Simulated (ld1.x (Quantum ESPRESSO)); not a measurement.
# Which change was made? (Np, PAW)

neptunium (Np), PAW, made with ld1.x (Quantum ESPRESSO) 7.5 (revPBE, fully relativistic). Core [Xe] 4f14, reference 5d10 5f4 6s2 6p6 6d1 7s1 7p0 (charge +1). Waves: 6s (bound): rcut 1.85, rcutus 2.15 bohr; 7s (bound): rcut 1.85, rcutus 2.15 bohr; 6p (bound): rcut 2.25, rcutus 2.50 bohr; 7p (bound, empty): rcut 2.25, rcutus 2.50 bohr; 5d (bound): rcut 1.10, rcutus 1.20 bohr; 6d (bound): rcut 1.10, rcutus 1.20 bohr; 5f (bound): rcut 1.60, rcutus 1.80 bohr; 5f channel at 1.5 Ry: rcut 1.60, rcutus 1.80 bohr. Local part: all-electron potential smoothed inside 2.05 bohr (lloc = -1). Core correction: Bessel-smoothed model core inside 0.60 bohr. Augmentation charge: PSQ, inside the norm-conserving radii.

Open shells are filled in proportion to 2j + 1 (rel_dist='average').

Cutoffs, loose and tight: the cutoffs (Ry, on a coarse ladder) from which the occupation-weighted sum of valence levels, in a spherical-Bessel basis at the reference potential, stays within 10 and 1 mRy of its value at 400 Ry. They do not see the model core or the augmentation charge, which bear on the density cutoff. Test errors are all-electron minus pseudo excitation energies from the reference, over the configurations 5d10 5f4 6s2 6p6 6d1 7s2 7p0; 5d10 5f4 6s2 6p6 6d1 7s0 7p0; 5d10 5f4 6s2 6p6 6d0 7s0 7p0; 5d10 5f4 6s2 6p6 6d1 7s1 7p1; 5d10 5f4 6s2 6p6 6d2 7s1 7p0; 5d10 5f5 6s2 6p6 6d0 7s2 7p0; 5d10 5f5 6s2 6p6 6d0 7s1 7p0; variants that change the core or the reference have their own tests. The largest error is taken over the tests solved by every variant that gives reliable tests at all, those not shown here included: 5d10 5f4 6s2 6p6 6d0 7s0 7p0; 5d10 5f4 6s2 6p6 6d1 7s0 7p0; 5d10 5f4 6s2 6p6 6d1 7s2 7p0.

The base gives: outcome: generated; bound ghosts: not determined; largest test error (meV): -17.

(1) After one change the result is: outcome: generated; bound ghosts: not determined; largest test error (meV): +0.8. Which change was it?
A. all radii but the core radius scaled by about 1.39 (s 3.00, p 3.48, d 1.68, f 2.50 bohr, rcut 2.58/3.14/1.54/2.22); local potential all-electron potential smoothed inside 2.86 bohr (lloc = -1)
B. all radii but the core radius scaled by about 1.12 (s 2.42, p 2.80, d 1.34, f 2.02 bohr, rcut 2.08/2.52/1.24/1.80); local potential all-electron potential smoothed inside 2.30 bohr (lloc = -1)
C. all radii but the core radius scaled by about 0.81 (s 1.74, p 2.02, d 0.98, f 1.46 bohr, rcut 1.50/1.82/0.88/1.30); local potential all-electron potential smoothed inside 1.66 bohr (lloc = -1)

Answers

(1) C. The others give: all radii but the core radius scaled by about 1.39 (s 3.00, p 3.48, d 1.68, f 2.50 bohr, rcut 2.58/3.14/1.54/2.22); local potential all-electron potential smoothed inside 2.86 bohr (lloc = -1) → outcome: failed: new_paw_hamiltonian: negative rho | all radii but the core radius scaled by about 1.12 (s 2.42, p 2.80, d 1.34, f 2.02 bohr, rcut 2.08/2.52/1.24/1.80); local potential all-electron potential smoothed inside 2.30 bohr (lloc = -1) → outcome: failed: find_q: problem finding q.

Time and hardware: 4 timed runs behind this (2 unconverged or failed) lasted 0.3 to 10 s of wall time each, on one thread (processor not recorded).
